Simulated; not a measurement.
Reaction (formal exchange of groups at a B–C bond): `BC` + `CO[SiH3]` → `B[SiH2]OC` + CH₄

Program: an electronic-structure code. Geometries: PBE0-D4/def2-TZVP. ΔE: electronic, gas phase. CCSD(T)/CBS adds triple-zeta CCSD(T) − MP2 to the extrapolated MP2 energy (def2 sets, frozen cores). This one scheme is used for every species. DFT in def2-TZVPP. One conformer a species, not always the lowest.

| level | ΔE (kcal/mol) |
| --- | --- |
| B97M-V | 4.3 |
| BLYP | 5.1 |

(1) What does CCSD(T)/CBS give? (An estimate is asked.)

Largest T1 diagnostic among the species: 0.011.

Results:

(1) The program gave: +5.1 kcal/mol. The listed levels differ from it by -0.8, 0.0 kcal/mol.

Leaving LDA and LC-ωPBE aside and taking each functional with its dispersion term where it has one, the values, not all of them listed here, spread over 2.5 kcal/mol, from revPBE-D4 to ωB97M-V. LDA lies +1.1 kcal/mol from PBE without D4. From BLYP to BHLYP (50 % exact exchange), in def2-TZVPP and without D4, ΔE moves by +1.2 kcal/mol.

CCSD(T)/CBS has its own doubt, a few kJ/mol and more with outer-core shells, so smaller differences from it don't rank the levels.

Wall-clock times of runs on species here (5 to 11 atoms): revPBE-D4/def2-TZVPP single point (4 runs), 0.25 to 2.2 s each; PBE0-D4/def2-TZVP vibrational analysis (4 runs), 1.7 s to 2.2 min each. They ran on 2 threads of Arm Neoverse V2 (where recorded). Some hosts were shared, so the times are rough. The program was a development build.
